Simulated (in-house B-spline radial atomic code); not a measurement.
Levels of two electrons outside the [He] 2s2 2p6 core along the 12-electron series, above the ground level 3s2 J0; labels give the leading configuration and J, and a prime marks the next level of the same label. Computed with a B-spline radial code for spherical atoms: configuration interaction with many-body perturbation theory for the core, Breit and QED.

For ions that NIST doesn't list, the configuration is carried over from the isoelectronic series.

```json
{"ion": "Sg94+", "Z": "106", "first ionisation energy (eV)": "17313.5", "excitation of 3p2 J0 (eV)": "603.76", "core correlation Breit and QED part of 3p2 J0 (eV)": "1.2238", "excitation of 3s3p J1' (eV)": "2554.96", "core correlation Breit and QED part of 3s3p J1' (eV)": "-24.873", "excitation of 3s3d J1 (eV)": "2834.66", "core correlation Breit and QED part of 3s3d J1 (eV)": "-30.909", "excitation of 3p2 J1 (eV)": "2818.54", "core correlation Breit and QED part of 3p2 J1 (eV)": "-24.67"}
{"ion": "Bh95+", "Z": "107", "first ionisation energy (eV)": "17756.4", "excitation of 3p2 J0 (eV)": "611.52", "core correlation Breit and QED part of 3p2 J0 (eV)": "1.74", "excitation of 3s3p J1' (eV)": "2677.73", "core correlation Breit and QED part of 3s3p J1' (eV)": "-26.033", "excitation of 3s3d J1 (eV)": "2960.86", "core correlation Breit and QED part of 3s3d J1 (eV)": "-32.257", "excitation of 3p2 J1 (eV)": "2944.68", "core correlation Breit and QED part of 3p2 J1 (eV)": "-25.618"}
{"ion": "Hs96+", "Z": "108", "first ionisation energy (eV)": "18209.2", "excitation of 3p2 J0 (eV)": "619.05", "core correlation Breit and QED part of 3p2 J0 (eV)": "2.3248", "excitation of 3s3p J1' (eV)": "2806.51", "core correlation Breit and QED part of 3s3p J1' (eV)": "-27.243", "excitation of 3s3d J1 (eV)": "3093.06", "core correlation Breit and QED part of 3s3d J1 (eV)": "-33.661", "excitation of 3p2 J1 (eV)": "3076.7", "core correlation Breit and QED part of 3p2 J1 (eV)": "-26.583"}
{"ion": "Mt97+", "Z": "109", "first ionisation energy (eV)": "18671.3", "excitation of 3p2 J0 (eV)": "624.79", "core correlation Breit and QED part of 3p2 J0 (eV)": "3.0145", "excitation of 3s3p J1' (eV)": "2940.66", "core correlation Breit and QED part of 3s3p J1' (eV)": "-28.48", "excitation of 3s3d J1 (eV)": "3230.66", "core correlation Breit and QED part of 3s3d J1 (eV)": "-35.108", "excitation of 3p2 J1 (eV)": "3213.21", "core correlation Breit and QED part of 3p2 J1 (eV)": "-27.514"}
{"ion": "Ds98+", "Z": "110", "first ionisation energy (eV)": "19143.9", "excitation of 3p2 J0 (eV)": "630.07", "core correlation Breit and QED part of 3p2 J0 (eV)": "3.7648", "excitation of 3s3p J1' (eV)": "3081.43", "core correlation Breit and QED part of 3s3p J1' (eV)": "-29.767", "excitation of 3s3d J1 (eV)": "3374.86", "core correlation Breit and QED part of 3s3d J1 (eV)": "-36.613", "excitation of 3p2 J1 (eV)": "3356.1", "core correlation Breit and QED part of 3p2 J1 (eV)": "-28.465"}
{"ion": "Rg99+", "Z": "111", "first ionisation energy (eV)": "19627.6", "excitation of 3p2 J0 (eV)": "635.2", "core correlation Breit and QED part of 3p2 J0 (eV)": "4.5957", "excitation of 3s3p J1' (eV)": "3229.42", "core correlation Breit and QED part of 3s3p J1' (eV)": "-31.114", "excitation of 3s3d J1 (eV)": "3526.3", "core correlation Breit and QED part of 3s3d J1 (eV)": "-38.184", "excitation of 3p2 J1 (eV)": "3506.12", "core correlation Breit and QED part of 3p2 J1 (eV)": "-29.436"}
{"ion": "Cn100+", "Z": "112", "first ionisation energy (eV)": "20122.2", "excitation of 3p2 J0 (eV)": "638.79", "core correlation Breit and QED part of 3p2 J0 (eV)": "5.5374", "excitation of 3s3p J1' (eV)": "3384.19", "core correlation Breit and QED part of 3s3p J1' (eV)": "-32.5", "excitation of 3s3d J1 (eV)": "3684.52", "core correlation Breit and QED part of 3s3d J1 (eV)": "-39.807", "excitation of 3p2 J1 (eV)": "3662.16", "core correlation Breit and QED part of 3p2 J1 (eV)": "-30.387"}
```

Cost: 7 timed runs behind this took 38 s to 2.3 min of wall time each (median 1.9 min), on one thread of Arm Neoverse N1 (where recorded). Some hosts were shared, so the times are rough.
